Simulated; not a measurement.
Values are calculated unless marked as measured or tabulated.
Problem. Coulomb parameter of the 5f shell of the uranium ion U2+ in the model configuration [Rn] 5f2.5 7s1.5, as a second difference U = [E(n + 0.5) + E(n - 0.5) - 2 E(n)] / (0.5)^2 with all orbitals relaxed. "Bare": the charge of the atom changes with n. "Screened": the 7s shell takes up the change at fixed total charge, which measures U(5f,5f) + U(7s,7s) - 2 U(5f,7s). Level of theory: scalar-relativistic Kohn-Sham, LDA (Slater exchange, Perdew-Wang correlation), spin-unpolarised, spherical densities, finite nucleus; Fermi nuclear charge, rms radius 5.8571 fm (a radial shooting solver on a logarithmic mesh with Libxc functionals). Estimate both.

Solution. U(bare) = 12.815 eV, U(screened by 7s) = 3.603 eV, against the Slater integral F0(5f,5f) = 17.826 eV with frozen orbitals.

Time and hardware: 5 timed runs behind this took 0.23 s of wall time each, on one thread (processor not recorded).
